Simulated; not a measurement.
Results of a calculation; reference values are marked as such.
Ga V, configuration [Ar] 3d9.

Level of theory: scalar-relativistic Kohn-Sham, exchange-only LDA, spin-unpolarised, spherical densities, finite nucleus; Fermi nuclear charge, rms radius 3.9973 fm (a radial shooting solver on a logarithmic mesh with Libxc functionals).

Energy parts (eV):
| part | energy |
|---|---|
| total | -52627.515 |
| kinetic | 53556.120 |
| electron-nucleus | -125467.093 |
| Hartree | 21143.470 |
| exchange | -1860.012 |

Orbitals (lengths in bohr, moments of r in powers of bohr; <r^-3> diverges for s and p1/2; r(max) is where P^2 peaks):
| orbital | occ. | eigenvalue (eV) | <r^-3> | r(max) | <1/r> |
|---|---|---|---|---|---|
| 1s | 2 | -10267.43 | - | 0.03183 | 31.25 |
| 2s | 2 | -1317.496 | - | 0.1827 | 6.833 |
| 2p | 6 | -1155.617 | 889.2 | 0.1465 | 6.709 |
| 3s | 2 | -203.4363 | - | 0.5638 | 2.198 |
| 3p | 6 | -154.4243 | 120.7 | 0.5647 | 2.052 |
| 3d | 9 | -74.1202 | 12.81 | 0.5233 | 1.733 |

The highest occupied level is 3d at -74.120 eV. For comparison, the ionisation energy in NIST's Atomic Spectra Database is 86.0 eV (semi-empirical). In exact Kohn-Sham theory the highest level is minus the ionisation energy, but local and semilocal functionals leave it too shallow, through self-interaction and a potential that decays too fast; potentials with the right tail come closer.

Run on one thread of a shared host, so times are rough (Intel(R) Xeon(R) Platinum 8488C): 0.06 s of CPU time, 0.06 s wall, 15 iterations on 2189 mesh points.

Beside tabulated values, note that spin-unpolarised runs miss the spin-polarisation part of the exchange energy of open shells.
